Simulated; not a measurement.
Reactions of `C=C(F)B(O)F`.

Calculated with an electronic-structure code (gas phase, PBE0-D4/def2-TZVP geometries, no zero-point term in ΔE). CCSD(T)/CBS is the MP2 limit (def2-TZVPP, def2-QZVPP) plus CCSD(T) − MP2 in def2-TZVPP, frozen cores. This one scheme is used for every species. One conformer a species, not always the lowest.

Order these by ΔE at CCSD(T)/CBS, lowest first. (Best estimate.)
A. `C=C(F)B(O)F` → `O=CCB(F)F`
B. `C=C(F)B(O)F` + `C[NH][AlH][F]` → `O[B](F)[AlH][F]` + `C=C(F)NC`
C. `C=C(F)B(O)F` + `[NH2][AlH2]` → `OB(F)[NH][AlH2]` + `C=CF`
D. `C=C(F)B(O)F` + `CBN(C)C` → `CN(C)B(O)F` + `C=C(F)BC`
E. `C=C(F)B(O)F` → `O=CC(F)BF`
F. `C=C(F)B(O)F` + `CBO` → `OBB(O)F` + `C=C(C)F`
G. `C=C(F)B(O)F` + H₂ → `C=CF` + `OBF`
H. `C=C(F)B(O)F` + H₂ → `C=C(F)BO` + H–F

C (-19.9 kcal/mol), A (-12.5 kcal/mol), G (-1.8 kcal/mol), D (+9.1 kcal/mol), F (+16.2 kcal/mol), H (+26.5 kcal/mol), B (+39.0 kcal/mol), E (+51.2 kcal/mol).

Largest T1 diagnostic: 0.015, for `O=CC(F)BF`.

Wall-clock times of runs on species here: PBE0-D4/def2-TZVP vibrational analysis (16 runs), 0.15 s to 2.8 min each. They ran on 2 to 4 threads of various AMD EPYC, Arm Neoverse and Intel Xeon processors (where recorded), plus one NVIDIA H100 GPU for 2 of the runs. Some shared hosts and GPUs; development build.
